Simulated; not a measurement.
GeC2Cl2F6⁻, that is Ge(CF3)2Cl2 with one electron more. Total charge -1; doublet. Geometry r2SCAN-D4/def2-SVP, that of the neutral singlet; atoms count from 1.

| atom | x (Å) | y (Å) | z (Å) |
| --- | --- | --- | --- |
| Ge1 | -0.374 | -0.610 | -0.212 |
| C2 | 0.878 | -0.544 | 1.344 |
| F3 | 0.928 | -1.716 | 1.983 |
| F4 | 0.481 | 0.397 | 2.214 |
| F5 | 2.116 | -0.235 | 0.930 |
| C6 | -0.500 | 1.161 | -1.129 |
| F7 | 0.719 | 1.564 | -1.519 |
| F8 | -0.998 | 2.083 | -0.293 |
| F9 | -1.288 | 1.099 | -2.207 |
| Cl10 | -2.315 | -1.149 | 0.498 |
| Cl11 | 0.354 | -2.050 | -1.610 |

The highest occupied level of the charge -1 doublet lies above zero (up to 2.26 eV). By energy differences it is unbound by 0.39 eV (vertical, against the charge 0 singlet, at PBE0-D4/def2-TZVP) and held by the finite basis.

Problem. Estimate the Mulliken populations from the PBE0/def2-TZVP orbitals of the program.

Solution. 
| atom | charge (e) | spin (α − β) |
| --- | --- | --- |
| Ge1 | 0.19 | 0.59 |
| C2 | 0.37 | 0.08 |
| F3 | -0.17 | 0.00 |
| F4 | -0.17 | 0.00 |
| F5 | -0.17 | 0.00 |
| C6 | 0.37 | 0.08 |
| F7 | -0.17 | 0.00 |
| F8 | -0.17 | 0.00 |
| F9 | -0.17 | 0.00 |
| Cl10 | -0.44 | 0.13 |
| Cl11 | -0.44 | 0.13 |
Mulliken values depend strongly on the basis.

Problem. Where does the spin sit?

Solution. Summed by element: Ge 0.59, C 0.15, F 0.00, Cl 0.25, of 1 unpaired in all. Largest on single atoms: Ge1 0.59, Cl10 0.13, Cl11 0.13.

Problem. And the Mayer bond orders between heavy atoms (over 0.3)?

Solution. Ge1–C2 0.81 (2.00 Å); Ge1–C6 0.81 (2.00 Å); Ge1–Cl10 0.74 (2.14 Å); Ge1–Cl11 0.74 (2.14 Å); C2–F3 1.11 (1.34 Å); C2–F4 1.07 (1.34 Å); C2–F5 1.08 (1.34 Å); C6–F7 1.07 (1.34 Å); C6–F8 1.08 (1.34 Å); C6–F9 1.11 (1.34 Å).
